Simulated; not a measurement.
The numbers below are computed, except where a source is named.
Q: Orbital eigenvalues (eV) of neutral fermium, [Rn] 5f12 7s2, of relativity; Dirac values are averaged over j with weights 2j + 1. Spin-unpolarised spherical Kohn-Sham, PBE, point nucleus unless stated (finite: rms radius 5.8852 fm), a radial shooting solver on a logarithmic mesh with Libxc functionals. A level marked "c x" has the speed of light scaled by that factor and shares open shells by 2j + 1; other Dirac levels either fill j = l - 1/2 first or share by 2j + 1.

shell       non-rel.
4p           -1279.8
4d           -1001.9
4f           -613.12
5s           -308.83
5p           -248.27
5d           -140.69
6s           -39.208
6p           -23.018
5f           -14.011
7s           -3.3436
6d (empty)   -2.2487
7p (empty)   -1.3438

Give the values at the level "Dirac, c x 2".

A: 
shell       Dirac, c x 2  change of magnitude (%)
4p               -1315.1                    +2.76
4d               -1000.7                    -0.12
4f               -601.57                    -1.88
5s               -332.00                    +7.50
5p               -256.63                    +3.37
5d               -139.67                    -0.73
6s               -42.519                    +8.45
6p               -23.491                    +2.05
5f               -11.706                   -16.45
7s               -3.4467                    +3.08
6d (empty)       -1.8085                   -19.58
7p (empty)       -1.2551                    -6.60

Timing: of two timed runs behind this, the shorter needed 0.15 s of wall time and the longer 0.22 s, on one thread of Arm Neoverse V2. The hosts were shared, so the times are rough.
